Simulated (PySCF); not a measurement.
HGe, charge +1, singlet, at a GFN2-xTB geometry (a state made from the parent by changing its charge).

PySCF was given this input:
```python
from pyscf import gto, scf, dft

mol = gto.M(
    atom='''
Ge   -0.00000000   -0.00000000   -0.04941072
H     0.00000000    0.00000000    1.58114315
''',
    basis='def2-svpd',
    charge=1,
    verbose=4,
)

mf = dft.RKS(mol)
mf.xc = 'r2scan'
mf.grids.atom_grid = (99, 590)
mf.grids.prune = None
mf.kernel()
```

Q: What does this run give for the nuclear repulsion energy, HOMO-LUMO gap, number of basis functions?

A: 
```json
{
  "nuclear_repulsion_energy": "10.3852 Eh",
  "HOMO-LUMO gap": "3.16 eV",
  "number_of_basis_functions": "46"
}
```
